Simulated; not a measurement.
Values are calculated unless marked as measured or tabulated.
All-electron atom: Cl2+ in [Ne] 3s2 3p(1/2: 2, 3/2: 1) (the NIST ground configuration).

Code: a radial shooting solver on a logarithmic mesh with Libxc functionals. Model: Dirac Kohn-Sham, relativistic LDA (MacDonald-Vosko exchange, VWN5 correlation), spin-unpolarised, spherical densities, finite nucleus; Fermi nuclear charge, rms radius 3.3654 fm.

Energy parts (eV):
part                      energy
total                 -12474.549
kinetic                12518.518
electron-nucleus      -29399.342
Hartree                 5104.863
exchange-correlation    -698.587

Orbitals (lengths in bohr, moments of r in powers of bohr; <r^-3> diverges for s and p1/2):
| orbital | occ. | eigenvalue (eV) | <r^-3> | <r> |
|---|---|---|---|---|
| 1s1/2 | 2 | -2765.404 | - | 0.09130 |
| 2s1/2 | 2 | -279.1648 | - | 0.4457 |
| 2p1/2 | 2 | -220.5143 | - | 0.4056 |
| 2p3/2 | 4 | -218.8199 | 101.3 | 0.4079 |
| 3s1/2 | 2 | -44.8202 | - | 1.443 |
| 3p1/2 | 2 | -31.8549 | - | 1.597 |
| 3p3/2 | 1 | -31.6886 | 10.01 | 1.603 |

The highest occupied level is 3p3/2 at -31.689 eV. The electron density at the nucleus is 3560 e/bohr^3. The density falls to 0.001 e/bohr^3 at r = 3.29 bohr. For comparison, the ionisation energy in NIST's Atomic Spectra Database is 39.8 eV (semi-empirical). In exact Kohn-Sham theory the highest level is minus the ionisation energy, but local and semilocal functionals leave it too shallow, through self-interaction and a potential that decays too fast; potentials with the right tail come closer. Summed over all electrons, <r^2> = 15.49 bohr^2, which gives a Langevin (diamagnetic) susceptibility term of -12.3 x 10^-6 cm^3/mol.

Beside tabulated values, note that spin-unpolarised runs miss the spin-polarisation part of the exchange energy of open shells.

Cost: the run behind this took 0.08 s of wall time on one thread (processor not recorded).
